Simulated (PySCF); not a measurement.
CF, charge +1, singlet, at a GFN2-xTB geometry (a state made from the parent by changing its charge); HF/def2-SV(P) (PySCF).

PySCF was given this input:
```python
from pyscf import gto, scf

mol = gto.M(
    atom='''
C    -0.000000   -0.000000   -0.680238
F     0.000000    0.000000    0.453492
''',
    basis='def2-sv(p)',
    charge=1,
    spin=0,
    verbose=4,
)

mf = scf.RHF(mol)
mf.diis = False
mf.max_cycle = 100
mf.kernel()
```

Output, abridged:

```
PySCF version 2.14.0

[INPUT] verbose = 4
[INPUT] num. atoms = 2
[INPUT] num. electrons = 14
[INPUT] charge = 1
[INPUT] spin (= nelec alpha-beta = 2S) = 0
[INPUT] symmetry False subgroup None
[INPUT] Mole.unit = angstrom
[INPUT] Symbol           X                Y                Z      unit          X                Y                Z       unit  Magmom
[...]
nuclear repulsion = 25.2049159761848
number of shells = 12
number of NR pGTOs = 48
number of NR cGTOs = 28
basis = def2-sv(p)
ecp = {}

******** <class 'pyscf.scf.hf.RHF'> ********
method = RHF
initial guess = minao
damping factor = 0
level_shift factor = 0
DIIS disabled
SCF conv_tol = 1e-09
SCF conv_tol_grad = None
SCF max_cycles = 100
direct_scf = True
direct_scf_tol = 1e-13
Set gradient conv threshold to 3.16228e-05
Initial guess from minao.
init E= -137.374686897874
[...]
cycle= 1 E= -136.648377436507  delta_E= 0.726  |g|= 0.568  |ddm|= 1.48
[...]
cycle= 2 E= -136.722456043889  delta_E= -0.0741  |g|= 0.176  |ddm|= 0.74
[...]
cycle= 3 E= -136.726030862552  delta_E= -0.00357  |g|= 0.126  |ddm|= 0.172
[...]
cycle= 4 E= -136.727187122016  delta_E= -0.00116  |g|= 0.0882  |ddm|= 0.111
[...]
cycle= 5 E= -136.727784014534  delta_E= -0.000597  |g|= 0.0648  |ddm|= 0.0773
[...]
cycle= 6 E= -136.728084257781  delta_E= -0.0003  |g|= 0.0464  |ddm|= 0.0566
[...]
cycle= 7 E= -136.728243609846  delta_E= -0.000159  |g|= 0.0337  |ddm|= 0.0404
[...]
cycle= 8 E= -136.728325433673  delta_E= -8.18e-05  |g|= 0.0242  |ddm|= 0.0294
[...]
cycle= 9 E= -136.728368523729  delta_E= -4.31e-05  |g|= 0.0175  |ddm|= 0.0211
[...]
cycle= 10 E= -136.728390812896  delta_E= -2.23e-05  |g|= 0.0126  |ddm|= 0.0153
[...]
cycle= 11 E= -136.728402493521  delta_E= -1.17e-05  |g|= 0.00914  |ddm|= 0.011
[...]
cycle= 12 E= -136.728408557547  delta_E= -6.06e-06  |g|= 0.00659  |ddm|= 0.00797
[...]
cycle= 13 E= -136.728411727104  delta_E= -3.17e-06  |g|= 0.00476  |ddm|= 0.00575
[...]
cycle= 14 E= -136.728413375682  delta_E= -1.65e-06  |g|= 0.00344  |ddm|= 0.00415
[...]
cycle= 15 E= -136.728414236188  delta_E= -8.61e-07  |g|= 0.00248  |ddm|= 0.003
[...]
cycle= 16 E= -136.728414684201  delta_E= -4.48e-07  |g|= 0.00179  |ddm|= 0.00216
[...]
cycle= 17 E= -136.728414917883  delta_E= -2.34e-07  |g|= 0.00129  |ddm|= 0.00156
[...]
cycle= 18 E= -136.728415039609  delta_E= -1.22e-07  |g|= 0.000934  |ddm|= 0.00113
[...]
cycle= 19 E= -136.728415103078  delta_E= -6.35e-08  |g|= 0.000674  |ddm|= 0.000814
[...]
cycle= 20 E= -136.728415136147  delta_E= -3.31e-08  |g|= 0.000487  |ddm|= 0.000587
[...]
cycle= 21 E= -136.728415153387  delta_E= -1.72e-08  |g|= 0.000351  |ddm|= 0.000424
[...]
cycle= 22 E= -136.72841516237  delta_E= -8.98e-09  |g|= 0.000254  |ddm|= 0.000306
[...]
cycle= 23 E= -136.728415167053  delta_E= -4.68e-09  |g|= 0.000183  |ddm|= 0.000221
[...]
cycle= 24 E= -136.728415169494  delta_E= -2.44e-09  |g|= 0.000132  |ddm|= 0.00016
[...]
cycle= 25 E= -136.728415170766  delta_E= -1.27e-09  |g|= 9.54e-05  |ddm|= 0.000115
[...]
cycle= 26 E= -136.728415171429  delta_E= -6.63e-10  |g|= 6.89e-05  |ddm|= 8.32e-05
[...]
cycle= 27 E= -136.728415171774  delta_E= -3.45e-10  |g|= 4.97e-05  |ddm|= 6e-05
[...]
cycle= 28 E= -136.728415171954  delta_E= -1.8e-10  |g|= 3.59e-05  |ddm|= 4.33e-05
[...]
cycle= 29 E= -136.728415172048  delta_E= -9.41e-11  |g|= 2.59e-05  |ddm|= 3.13e-05
[...]
Extra cycle  E= -136.728415172097  delta_E= -4.9e-11  |g|= 1.87e-05  |ddm|= 2.26e-05
converged SCF energy = -136.728415172097
```
